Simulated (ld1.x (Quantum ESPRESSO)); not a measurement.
## An all-electron radial function and its pseudo partner (neptunium (Np))

Columns: radius, all-electron u(r) and pseudo u(r) of the 7s shell (level -4.34 eV) of neptunium in the configuration [Rn] 5f4 6d1 7s2 7p0; PBEsol, scalar-relativistic, TM semilocal scheme, ld1.x (Quantum ESPRESSO) 7.5.

| r (bohr) | all-electron | pseudo |
| --- | --- | --- |
| 0.210 | -0.1023 | 0.0108 |
| 0.420 | 0.1119 | 0.0228 |
| 0.630 | 0.1229 | 0.0372 |
| 0.840 | -0.1131 | 0.0555 |
| 1.050 | -0.2608 | 0.0793 |
| 1.260 | -0.2607 | 0.1106 |
| 1.470 | -0.1621 | 0.1510 |
| 1.680 | -0.0208 | 0.2013 |
| 1.890 | 0.1257 | 0.2611 |
| 2.100 | 0.2572 | 0.3274 |
| 2.310 | 0.3651 | 0.3951 |
| 2.520 | 0.4479 | 0.4578 |
| 2.730 | 0.5074 | 0.5096 |
| 2.940 | 0.5465 | 0.5468 |
| 3.150 | 0.5687 | 0.5687 |
| 3.360 | 0.5771 | 0.5771 |
| 3.570 | 0.5746 | 0.5746 |
| 3.780 | 0.5636 | 0.5636 |
| 3.990 | 0.5459 | 0.5459 |
| 4.200 | 0.5235 | 0.5235 |
| 4.410 | 0.4976 | 0.4976 |
| 4.620 | 0.4694 | 0.4694 |
| 4.830 | 0.4400 | 0.4400 |
| 5.040 | 0.4100 | 0.4100 |
| 5.250 | 0.3802 | 0.3802 |
| 5.460 | 0.3510 | 0.3510 |

(1) How many radial nodes do the two functions have?

(2) At about which radius was the pseudo-wave matched?

(3) Where does each function peak?

(4) Is the pseudo-wave norm-conserving?

Answers

(1) The all-electron 7s function has n − l − 1 = 6 (the table is too coarse to show those close to the nucleus); the pseudo-wave has 0, since the states of the same l below it are removed with the core.

(2) 3.40 bohr. The columns agree to 0.0005 from 2.94 bohr on; several derivatives are matched, so the curves merge somewhat inside the radius.

(3) Outermost all-electron maximum near 3.36 bohr, pseudo maximum near 3.36 bohr (to the table’s step).

(4) Yes: the TM semilocal scheme keeps the norm inside the radius equal to the all-electron one, which fixes the energy derivative of the logarithmic derivative at the level.

Timing: the run behind this took 4.4 s (wall time) on one thread (processor not recorded).
